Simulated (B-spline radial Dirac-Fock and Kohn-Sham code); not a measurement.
Compton profile of Fm³⁺

System: the Fm³⁺ ion, [Rn] 5f10 7s1 (not the ground configuration).

Calculated with a radial atomic solver, using the impulse approximation on Dirac-Fock densities. pz is in atomic units of momentum; subshell profiles are per electron, for a selection of subshells; open shells are spread over both j values by their weights.

```csv
pz,J total,J 3d5/2,J 5f5/2,J 6s1/2,J 7s1/2
0,10.31,0.0227,0.133,0.460,1.11
0.1,10.24,0.0227,0.133,0.455,1.05
0.14,10.17,0.0227,0.133,0.451,0.993
0.21,10.01,0.0227,0.133,0.438,0.861
0.3,9.751,0.0227,0.133,0.417,0.661
0.43,9.352,0.0227,0.133,0.375,0.388
0.62,8.829,0.0227,0.133,0.302,0.152
0.89,8.173,0.0227,0.133,0.197,0.0861
1.3,7.131,0.0227,0.131,0.0865,0.0660
1.8,6.110,0.0227,0.124,0.0431,0.0182
2.6,5.044,0.0227,0.0976,0.0386,0.00695
3.8,3.583,0.0227,0.0516,0.0151,0.00335
5.5,2.331,0.0227,0.0145,0.00496,0.000789
7.9,1.635,0.0224,0.00250,0.00294,0.000497
11,1.048,0.0210,0.00185,0.000673,0.000107
16,0.5466,0.0164,0.00103,0.000438,6.97e-05
24,0.2422,0.00778,0.000188,6.38e-05,9.98e-06
34,0.1080,0.00229,2.10e-05,4.76e-05,7.44e-06
49,0.04168,0.000340,1.20e-06,8.37e-06,1.31e-06
70,0.01572,3.17e-05,< 1e-6,1.81e-06,< 1e-6
100,0.005966,2.08e-06,< 1e-6,1.52e-06,< 1e-6
```

J(0) = 10.31. The 6p3/2 subshell gives the largest part, 14 %.

Mean momentum ⟨p⟩ by subshell (a.u.): 1s1/2 132, 2s1/2 46.8, 2p1/2 60.3, 2p3/2 45.6, 3s1/2 22.8, 3p1/2 27.1, 3p3/2 22.7, 3d3/2 27.3, 3d5/2 26.0, 4s1/2 12.3, 4p1/2 13.8, 4p3/2 12.1, 4d3/2 13.6, 4d5/2 13.1, 4f5/2 14.5, 4f7/2 14.3, 5s1/2 6.34, 5p1/2 6.85, 5p3/2 5.99, 5d3/2 6.17, 5d5/2 5.93, 5f5/2 5.08, 5f7/2 4.95, 6s1/2 2.75, 6p1/2 2.82, 6p3/2 2.33, 7s1/2 1.04.
